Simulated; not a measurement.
Reactions of `CO[SiH](C)Cl`.

Program: an electronic-structure code. Geometries: PBE0-D4/def2-TZVP. ΔE: electronic, gas phase. CCSD(T)/CBS is the MP2 limit (def2-TZVPP, def2-QZVPP) plus CCSD(T) − MP2 in def2-TZVPP, frozen cores. This one scheme is used for every species, atoms too. DFT in def2-TZVPP. B3LYP here is the variant with VWN-RPA as its local correlation; programs differ in this. Open shells (•) are unrestricted, without spin–orbit coupling. Spin–orbit coupling would lower the free atoms: a little for C, Cl, O, Si. For Se outer-core shells are correlated without core-valence functions, so the limit isn't a true one: a few kJ/mol of doubt a bond, and 10 to 20 or more in all where bonds break to atoms. Scalar relativity is left out up to krypton. Each species was taken in one conformer, which may not be the lowest.

```tsv
reaction	HF/CBS(def2) (kJ/mol)	B3LYP-D4 (kJ/mol)	CCSD/CBS(def2) (kJ/mol)	CCSD(T)/CBS(def2) (kJ/mol)
`CO[SiH](C)Cl` → 2 C• + Cl• + 7 H• + O• + Si•	3365	4468	4431	4486
`CO[SiH](C)Cl` → `COC` + `[SiH]Cl`	380	381	393	395
`CO[SiH](C)Cl` + `BN` → `BN[SiH](C)Cl` + CH₃OH	61	59	55	54
`CO[SiH](C)Cl` + `OC=S` → `C[SiH](Cl)OC=S` + CH₃OH	11	13	11	11
`CO[SiH](C)Cl` + H₂S → `CO[SiH](C)S` + HCl	56	44	45	43
`CO[SiH](C)Cl` → `CO[Si]C` + HCl	305	291	301	300
`CO[SiH](C)Cl` + H₂Se → `CO[SiH](C)[SeH]` + HCl	54	42	40	38
`CO[SiH](C)Cl` + H₂O → `CO[SiH](C)O` + HCl	-5	2	4	5
`CO[SiH](C)Cl` → `CCl` + `CO[SiH]`	358	356	368	369
`CO[SiH](C)Cl` + `C#COCF` → `C#COC(C)F` + `C[SiH](O)Cl`	-71	-75	-83	-85
```

Largest T1 diagnostic: 0.018, for `OC=S`.

Wall times of runs on species here (2 to 13 atoms): PBE0-D4/def2-TZVPP single point (21 runs), 0.2 to 13 s each on 2 to 4 threads, plus one NVIDIA H100 GPU for 3 of the runs; PBE0-D4/def2-TZVP vibrational analysis (15 runs), 0.8 s to 2.7 min each on 2 to 4 threads. They ran on various AMD EPYC, Arm Neoverse and Intel Xeon processors (where recorded). Some hosts and some GPUs were shared, and the program was a development build.
